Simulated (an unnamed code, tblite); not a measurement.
Removing an electron: SiMe(NMe2)3 (C₇H₂₁N₃Si). The state is a singlet with charge 0. Geometry: r2SCAN-D4/def2-SVP. The unnamed code, gas phase; energy differences of separate SCF runs; the oxidised species was run as a doublet alone.

```xyz
32

Si   -0.5076    0.0812   -0.0392
C    -2.3584    0.3779   -0.1808
H    -2.9055   -0.1015    0.6476
H    -2.7596   -0.0297   -1.1233
H    -2.5960    1.4543   -0.1564
N     0.0152    0.4230    1.5875
C     1.0240   -0.3442    2.2790
C    -0.3598    1.6401    2.2694
H     1.9736    0.2195    2.4101
H     1.2533   -1.2631    1.7186
H     0.6852   -0.6406    3.2930
H    -1.1470    2.1737    1.7141
H    -0.7505    1.4342    3.2868
H     0.4941    2.3420    2.3871
N     0.3354    1.1269   -1.1492
C     1.6059    1.7446   -0.8507
C    -0.0644    1.2573   -2.5313
H     2.4432    1.3042   -1.4355
H     1.8439    1.6275    0.2174
H     1.5928    2.8302   -1.0784
H    -1.0490    0.7938   -2.6999
H    -0.1404    2.3213   -2.8350
H     0.6523    0.7725   -3.2294
N    -0.1526   -1.5811   -0.4226
C    -0.8901   -2.6747    0.1665
C     1.0206   -1.9974   -1.1540
H    -1.2287   -3.3994   -0.6018
H    -1.7853   -2.3059    0.6912
H    -0.2868   -3.2456    0.9055
H     1.5253   -1.1233   -1.5922
H     1.7575   -2.5290   -0.5127
H     0.7593   -2.6885   -1.9815
```

The xTB rows come from tblite.

```csv
level,−HOMO (eV),vertical IE (eV),−LUMO (eV),HOMO–LUMO gap (eV)
GFN2-xTB,9.14,11.57,3.08,6.06
PBE0-D4/def2-SVP,5.77,7.35,-1.38,7.15
```

Estimate the rows for GFN1-xTB, PBE-D4/def2-SVP.


| level | −HOMO (eV) | vertical IE (eV) | −LUMO (eV) | HOMO–LUMO gap (eV) |
| --- | --- | --- | --- | --- |
| GFN1-xTB | 9.84 | 12.25 | 3.69 | 6.15 |
| PBE-D4/def2-SVP | 4.44 | 6.83 | -0.53 | 4.97 |

Relaxing the oxidised species (r2SCAN-D4/def2-SVP) changes its energy by -0.26 eV at PBE-D4/def2-SVP, so the adiabatic ionisation energy to this nearest minimum is 6.57 eV. At PBE0-D4/def2-SVP it is 7.04 eV.   Raw xTB energy differences between charge states are shifted by several eV; the methods need an empirical correction for them.

Wall times with 32 atoms in the input: PBE-D4/def2-SVP single point in the unnamed code (3 runs), 5.5 to 11 s each on 4 threads; PBE0-D4/def2-SVP single point in the unnamed code (2 runs), 11 to 28 s each on 4 threads. They ran on Arm Neoverse V2. The hosts were shared with other jobs. The unnamed code was a development build.
